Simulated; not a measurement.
Reaction (formal exchange of groups at a Ga–Br bond): `[SiH3][O][Ga]([Br])[Br]` + `O/C=C\I` → `[OH][Ga]([Br])[O][SiH3]` + `Br/C=C/I`

Computed with an electronic-structure code on PBE0-D4/def2-TZVP structures; ΔE is electronic, products minus reactants. CCSD(T)/CBS is the MP2 limit (def2-TZVPP, def2-QZVPP) plus CCSD(T) − MP2 in def2-TZVPP, frozen cores. Double bonds are as drawn, so ΔE can hold a change between cis and trans. Functionals use def2-TZVPP. B3LYP here is the variant with VWN-RPA as its local correlation; programs differ in this. HSE06 is defined as in plane-wave codes. def2 core potentials past Kr. For Br, Ga, I outer-core shells are correlated without core-valence functions, which leaves a few kJ/mol of doubt a bond. Scalar relativity is left out up to krypton. One conformer a species, not always the lowest.

```tsv
level	ΔE (kcal/mol)	difference from CCSD(T)/CBS
PBE-D4	19.2	2.2
revPBE-D4	18.4	1.4
r2SCAN-D4	19.5	2.5
B3LYP-D4	18.7	1.7
ωB97M-V	19.2	2.2
r2SCAN	19.5	2.5
PBE0	20.5	3.5
HSE06	20.5	3.5
CAM-B3LYP	18.6	1.6
CCSD/def2-SVP	20.7	3.7
HF/def2-TZVPP	21.5	4.5
MP2/def2-TZVPP	15.3	-1.7
SCS-MP2/def2-TZVPP	14.8	-2.2
CCSD/def2-TZVPP	16.7	-0.3
HF/CBS(def2)	21.1	4.1
MP2/CBS(def2)	15.9	-1.1
CCSD(T)/CBS	17.0	0
```

Largest T1 diagnostic among the species: 0.012.

From BLYP to BHLYP (50 % exact exchange), in def2-TZVPP and without D4, ΔE moves by +3.3 kcal/mol. At CCSD(T), def2-SVP lies +3.5 kcal/mol from the extrapolated value and def2-TZVPP −0.6 kcal/mol.

CCSD(T)/CBS has its own doubt, a few kJ/mol and more with outer-core shells, so smaller differences from it don't rank the levels.

Wall times of runs on species here (6 to 9 atoms): revPBE-D4/def2-TZVPP single point (4 runs), 1.2 to 5 s each on 2 to 4 threads; PBE0-D4/def2-TZVP vibrational analysis (4 runs), 56 s to 1.9 min each on 2 to 4 threads, plus one NVIDIA H100 GPU for 2 of the runs. They ran on various AMD EPYC, Arm Neoverse and Intel Xeon processors (where recorded). Some hosts and some GPUs were shared, and the program was a development build.
